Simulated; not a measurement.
Born–Oppenheimer molecular dynamics of CH3OSi2 (7 atoms, charge -1, multiplicity 1). It starts from a relaxed structure.

Level of theory: RKS PBE0/6-31G.

```yaml
ensemble: NVT, Nosé–Hoover chain
time_step: 0.5 fs
steps_asked: 400
set_temperature: 100 K
thermostat: time constant 300 fs, chain length 5
seed: 720629
```

Frames 2.5 fs apart, positions in Å.

Velocities at 155 fs (Å/ps):

```
C 0.41 -6.80 3.71
Si 1.04 2.13 -0.27
Si 0.50 3.72 -2.90
O -2.02 -3.40 1.93
H -6.37 -5.92 -3.46
H -5.79 -21.10 6.93
H -3.53 -1.09 9.89
```

```xyz
7
Properties=species:S:1:pos:R:3 time_fs=155 energy_less_start_eV=-0.064 T=205
C -1.232 0.922 -0.145
Si 0.244 0.611 0.853
Si -0.195 -1.757 0.404
O 1.486 -2.238 0.486
H -1.499 1.892 -0.594
H -1.976 0.170 -0.392
H 2.115 -1.546 0.763
7
Properties=species:S:1:pos:R:3 time_fs=157.5 energy_less_start_eV=-0.057 T=195
C -1.232 0.905 -0.137
Si 0.246 0.616 0.853
Si -0.194 -1.747 0.397
O 1.482 -2.248 0.491
H -1.510 1.872 -0.597
H -1.991 0.117 -0.376
H 2.105 -1.551 0.787
7
Properties=species:S:1:pos:R:3 time_fs=160 energy_less_start_eV=-0.064 T=205
C -1.236 0.888 -0.130
Si 0.249 0.622 0.853
Si -0.195 -1.737 0.390
O 1.482 -2.259 0.496
H -1.511 1.842 -0.590
H -1.984 0.090 -0.355
H 2.091 -1.565 0.807
7
Properties=species:S:1:pos:R:3 time_fs=162.5 energy_less_start_eV=-0.067 T=210
C -1.242 0.869 -0.126
Si 0.251 0.628 0.853
Si -0.196 -1.726 0.383
O 1.483 -2.271 0.500
H -1.513 1.816 -0.582
H -1.960 0.087 -0.334
H 2.084 -1.580 0.827
7
Properties=species:S:1:pos:R:3 time_fs=165 energy_less_start_eV=-0.069 T=212
C -1.249 0.850 -0.121
Si 0.254 0.634 0.854
Si -0.198 -1.715 0.377
O 1.486 -2.285 0.504
H -1.519 1.807 -0.579
H -1.959 0.069 -0.323
H 2.088 -1.595 0.848
7
Properties=species:S:1:pos:R:3 time_fs=167.5 energy_less_start_eV=-0.075 T=222
C -1.254 0.833 -0.117
Si 0.257 0.640 0.855
Si -0.199 -1.703 0.371
O 1.489 -2.300 0.508
H -1.529 1.799 -0.577
H -1.989 0.028 -0.326
H 2.094 -1.618 0.865
7
Properties=species:S:1:pos:R:3 time_fs=170 energy_less_start_eV=-0.068 T=210
C -1.260 0.818 -0.114
Si 0.260 0.646 0.856
Si -0.200 -1.692 0.366
O 1.493 -2.314 0.512
H -1.543 1.777 -0.570
H -2.008 0.007 -0.331
H 2.101 -1.650 0.877
7
Properties=species:S:1:pos:R:3 time_fs=172.5 energy_less_start_eV=-0.073 T=218
C -1.270 0.801 -0.113
Si 0.263 0.653 0.858
Si -0.200 -1.680 0.361
O 1.495 -2.330 0.515
H -1.561 1.750 -0.564
H -2.001 0.018 -0.332
H 2.115 -1.680 0.889
7
Properties=species:S:1:pos:R:3 time_fs=175 energy_less_start_eV=-0.054 T=188
C -1.278 0.786 -0.112
Si 0.265 0.659 0.860
Si -0.199 -1.669 0.357
O 1.495 -2.346 0.517
H -1.584 1.735 -0.562
H -1.996 0.020 -0.335
H 2.134 -1.709 0.899
7
Properties=species:S:1:pos:R:3 time_fs=177.5 energy_less_start_eV=-0.060 T=196
C -1.285 0.774 -0.111
Si 0.266 0.666 0.862
Si -0.195 -1.659 0.354
O 1.494 -2.362 0.519
H -1.608 1.728 -0.563
H -2.015 -0.015 -0.344
H 2.144 -1.744 0.903
7
Properties=species:S:1:pos:R:3 time_fs=180 energy_less_start_eV=-0.045 T=173
C -1.290 0.765 -0.111
Si 0.266 0.672 0.864
Si -0.190 -1.649 0.351
O 1.491 -2.378 0.520
H -1.627 1.716 -0.559
H -2.026 -0.057 -0.350
H 2.151 -1.779 0.903
7
Properties=species:S:1:pos:R:3 time_fs=182.5 energy_less_start_eV=-0.059 T=195
C -1.298 0.755 -0.111
Si 0.265 0.679 0.866
Si -0.183 -1.641 0.349
O 1.484 -2.395 0.521
H -1.643 1.697 -0.550
H -2.002 -0.070 -0.344
H 2.162 -1.806 0.905
```

Of the whole run (200 fs, mean temperature of the second half 187 K): The conserved energy stayed within 0.047 meV per atom of its start (net change 0.013 meV per atom), so the integration is sound. The mean temperature of the second half is 87 % above the set value. A run of 0.2 ps of so small a system gives no equilibrium averages. Limits of this set-up: no polarisation functions, an anion without diffuse functions.

Run time: 7.7 min on 1 thread of Arm Neoverse V2, with other jobs on the host, peak memory 0.096 GiB.
